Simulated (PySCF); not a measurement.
Simulated Si 2p region for `C=N[Si@H]1CC[SiH2]O1`, binding energy against the vacuum level.

Every computed line was given a Gaussian of 1.0 eV full width at half maximum and an area set by the number of equivalent atoms (split 2:1 within a doublet); the highest printed point is 100. Theory: PySCF 2.14.0, delta-SCF UKS SCAN, pcX-2 on the ionised atom, pcseg-1 elsewhere, spin-free X2C.

binding energy (eV), intensity and a bar:
```
    105.6          0 
    105.7          1 
    105.8          1 
    105.9          2 #
    106.0          4 #
    106.1          7 ##
    106.2         12 ####
    106.3         19 ######
    106.4         27 ########
    106.5         38 ###########
    106.6         50 ###############
    106.7         64 ###################
    106.8         76 #######################
    106.9         87 ##########################
    107.0         95 ############################
    107.1         99 ##############################
    107.2        100 ##############################
    107.3         97 #############################
    107.4         92 ############################
    107.5         84 #########################
    107.6         76 #######################
    107.7         66 ####################
    107.8         56 #################
    107.9         46 ##############
    108.0         37 ###########
    108.1         28 ########
    108.2         21 ######
    108.3         15 ####
    108.4         10 ###
    108.5          6 ##
    108.6          4 #
    108.7          2 #
    108.8          1 
    108.9          1 
    109.0          0 
    109.1          0
```

**Question.** Count the maxima, the lines and the sites behind this envelope.

**Answer.** The curve has 1 maximum (at 107.2 eV). Under it lie 4 lines from 2 inequivalent silicon sites, each drawn as a 2p3/2, 2p1/2 pair. At this width some lines have no maximum of their own.

**Question.** Decompose the envelope and assign each component. Numbering: `[CH2:1]=[N:2][Si@H:3]1[CH2:4][CH2:5][SiH2:6][O:7]1`.

**Answer.** 
| position (eV) | relative area | line | atoms | environment |
| --- | --- | --- | --- | --- |
| 107.03 | 0.67 | Si 2p3/2 | Si3 | oxygen-bound silicon |
| 107.04 | 0.67 | Si 2p3/2 | Si6 | oxygen-bound silicon |
| 107.66 | 0.33 | Si 2p1/2 | Si3 | oxygen-bound silicon |
| 107.67 | 0.33 | Si 2p1/2 | Si6 | oxygen-bound silicon |

The 2 Si 2p3/2 values lie within 0.01 eV of each other.

The curve has no shake-up lines and no vibrational structure. The 2p values aren't plain energy differences: one relaxed spin-free 2p hole is combined with a matrix within the shell (ground-state 2p orbital-energy differences and spin–orbit coupling). 2p3/2, the mean of its two sublevels, lies a third of the splitting below the shell's mean and 2p1/2 two thirds above it; the statistical areas are 2:1. 2p1/2 minus 2p3/2 (ligand field included): Si 0.63 eV. Geometry: PBE0-D3(BJ)/def2-SVP, one conformer, isolated molecule.

Time: 3.7 min of wall time; peak memory 0.73 GiB. Hardware: Arm Neoverse N1, one thread, shared host.
